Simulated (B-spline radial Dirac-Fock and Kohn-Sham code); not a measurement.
## Characteristic X-ray lines: Hs¹⁶⁺

System: Hs¹⁶⁺, [Rn] 5f6 (tabulated as the ground configuration, which this calculation does not bear out).

Calculated with a radial B-spline solver, using multi-electron Dirac-Fock with separately optimised hole states, Breit and Lamb-shift corrections added in first order. A line energy is the difference of two single-hole energies; the list is a selection of electric-dipole transitions between resolved j subshells. No correlation.

```
        line  energy (keV)  wavelength (Å)
 Kβ2' (K-N3)       171.225        0.072410
Kβ2'' (K-N2)       170.628        0.072663
  Kβ1 (K-M3)       166.322        0.074545
  Kβ3 (K-M2)       164.217        0.075500
  Kα1 (K-L3)       148.035        0.083753
  Kα2 (K-L2)       139.319        0.088993
 Lγ4 (L1-O3)        34.393         0.36049
 Lγ6 (L2-O4)        33.493         0.37018
 Lγ3 (L1-N3)        32.965         0.37611
 Lγ2 (L1-N2)        32.368         0.38304
 Lγ1 (L2-N4)        32.268         0.38423
 Lγ5 (L2-N1)        31.075         0.39899
 Lβ3 (L1-M3)        28.062         0.44183
 Lβ1 (L2-M4)        27.749         0.44681
 Lβ4 (L1-M2)        25.957         0.47766
 Lβ5 (L3-O5)        24.803         0.49987
  Lη (L2-M1)        24.406         0.50801
 Lβ7 (L3-O1)        24.344         0.50930
 Lβ2 (L3-N5)        23.653         0.52418
Lβ15 (L3-N4)        23.553         0.52642
 Lβ6 (L3-N1)        22.359         0.55452
 Lα1 (L3-M5)        19.406         0.63891
 Lα2 (L3-M4)        19.033         0.65141
  Lℓ (L3-M1)        15.690         0.79020
  Mγ (M3-N5)        5.3660          2.3105
  Mβ (M4-N6)        5.0966          2.4327
 Mα1 (M5-N7)        4.7524          2.6089
 Mα2 (M5-N6)        4.7241          2.6245
 Mζ1 (M5-N3)        3.7848          3.2758
 Mζ2 (M4-N2)        3.5604          3.4823
```
